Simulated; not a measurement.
Two structures of C2H9BO, closed shell, reached by relaxing down either side of one saddle point (PBE0-D4/def2-TZVP). Energies are electronic, without zero-point energy. Program: an electronic-structure code. Basis: def2-TZVPP and def2-QZVPP. Cores are frozen in the correlated methods. Extrapolation: Hartree–Fock as exp(−7.88 √X), correlation as X^−2.97. First:

```csv
atom,x (Å),y (Å),z (Å)
B1,-0.3746,0.2545,-0.2615
H2,-1.0910,0.8148,-1.0632
C3,0.9591,1.0466,0.1236
C4,-1.1178,-0.5323,0.9051
H5,0.6946,-0.6465,-2.0130
O6,0.1928,-1.0519,-1.2962
H7,0.6895,1.9169,0.7324
H8,1.6598,0.4582,0.7314
H9,1.5125,1.4451,-0.7356
H10,-1.5681,0.1926,1.5923
H11,-0.4441,-1.1475,1.5172
H12,-1.9305,-1.1727,0.5498
H13,0.8181,-1.5778,-0.7822
```

Second:

| atom | x (Å) | y (Å) | z (Å) |
| --- | --- | --- | --- |
| B1 | 0.3220 | 0.0952 | 0.1250 |
| H2 | -2.5079 | -0.8443 | -2.9743 |
| C3 | 1.6820 | 0.4373 | 0.8425 |
| C4 | -1.0034 | -0.1566 | 0.9253 |
| H5 | -1.8910 | -0.6515 | -2.5982 |
| O6 | 0.2481 | 0.0032 | -1.2347 |
| H7 | 1.5431 | 1.1837 | 1.6301 |
| H8 | 2.0577 | -0.4604 | 1.3482 |
| H9 | 2.4731 | 0.7905 | 0.1742 |
| H10 | -1.3782 | 0.7993 | 1.3114 |
| H11 | -0.8367 | -0.7862 | 1.8043 |
| H12 | -1.7931 | -0.5991 | 0.3156 |
| H13 | 1.0844 | 0.1891 | -1.6693 |

**Question.** Which bonds change from the first to the second?

**Answer.** C₂H₇B ([CH3][BH][CH3]) + H₂O → C₂H₇BO ([CH3][B]([CH3])[OH]) + H₂; bonds formed: H2–H5; dative contacts that become bonds: B1–O6; bonds broken: B1–H2, H5–O6.

**Question.** Give the saddle point's structure and its height above each. (An estimate is asked for; the value comes from the calculation.)

**Answer.** By the calculation: 0.946 eV above the first and 1.948 eV above the second (CCSD(T) at an estimated basis limit (MP2 extrapolated from triple and quadruple zeta, plus CCSD(T) − MP2 in triple zeta)).
B1  (-0.129, -0.023, -0.196)
H2  (-0.826, 0.510, -1.238)
C3  (1.030, 0.984, 0.190)
C4  (-1.166, -0.538, 0.875)
H5  (-0.331, -0.333, -1.564)
O6  (0.390, -1.238, -1.106)
H7  (0.634, 1.893, 0.652)
H8  (1.689, 0.517, 0.931)
H9  (1.652, 1.298, -0.655)
H10  (-1.715, 0.288, 1.337)
H11  (-0.632, -1.058, 1.679)
H12  (-1.897, -1.238, 0.464)
H13  (1.299, -1.063, -1.370)
(Å)

T1 diagnostic: at most 0.012.

The step is the kind of ligand exchange by which a precursor binds to a hydroxyl group, or is hydrolysed, in atomic layer deposition of oxides.

Labels in which every atom is bracketed show which atoms are joined, not bond orders.

For scale, one of the runs: CCSD(T)/def2-TZVPP, 250 basis functions, launched by `dft run in.yaml --threads 4 --pin off --events-out ev --progress --plain --max-ram 9574MiB`. Time: 110 s of wall clock on 4 CPU threads of an Arm Neoverse V1; the host was shared. Peak host memory: 5.6 GiB.
